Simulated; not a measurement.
System: N₂H₃, charge 0, doublet. N2H3 (SMILES [NH]N, doublet).
wB97X-D3(BJ)/def2-SVP geometry:
```xyz
5

N      0.5105     0.2219     0.5052
N     -0.3256    -0.1537    -0.4734
H     -0.0865     0.6437     1.2286
H     -1.3030    -0.3657    -0.2762
H      0.0957    -0.7546    -1.1756
```
Charge 0, spin multiplicity 2.

Hartree-Fock and CCSD correlation energies in hartree. UHF or UKS for unpaired electrons; spin-orbit terms are left out. Cores are frozen in correlated methods. No relativity.

```tsv
basis	X	E(HF)	E(corr, CCSD)
cc-pVTZ	3	-110.62022	-0.42151
cc-pVQZ	4	-110.62927	-0.44617
cc-pV5Z	5	-110.63181	withheld
```

### Question
Fit E(corr) = E∞ + A/X³ to X = 3 and 4, predict X = 5, and compare with the run.

### Answer
A = (-0.42151 - (-0.44617))/(1/27 - 1/64) = 1.1517; E∞ = -0.44617 - A/64 = -0.46417; at X = 5, E∞ + A/125 = -0.45495. The run gave -0.45450, 0.45 mEh above the prediction. The same form on X = 4 and 5 gives E∞ = -0.46324, 0.93 mEh above the first estimate.
